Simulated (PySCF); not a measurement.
**Question.** What does the PBE0-D3(BJ)/def2-SVP structure of Au(CO)(SiH3), `[O+]#[C-]->[Au][SiH3]` look like in three dimensions? (Singlet state.)

**Answer.** 
```
atom  x, y, z in Å
Au1   -0.0633   -0.0013    0.8507
C2    -0.2383    0.0641    2.8769
O3    -0.3333    0.1078    4.0006
Si4    0.1456   -0.0587   -1.5272
H5     1.5238    0.3185   -1.9843
H6    -0.8044    0.8889   -2.1981
H7    -0.1382   -1.4212   -2.0873
```

Any rigid rotation of these coordinates is as good. Atoms count from 1 in this order. Si4 (silicon bonded to Au and 3 H) is tetrahedral (angles from 106.7° to 112.2°). The 4 heavy atoms lie on one line within 0.05 Å.

Bonds between heavy atoms (Å): Au1–C2 2.035, Au1–Si4 2.388, C2–O3 1.129.

Method used: PBE0-D3(BJ)/def2-SVP geometry optimisation, gas phase, def2 core potentials past Kr in PySCF 2.14.0.

Point group: C3v (every atom within 0.08 Å of its image). Stationary, but not proved a minimum.

Cost: the PBE0-D3(BJ)/def2-SVP geometry optimisation behind this (7 atoms in its input) needed 41 s of wall time on one thread of Arm Neoverse V1, with a peak memory of 0.37 GiB. The host was shared with other jobs, which can slow a run.
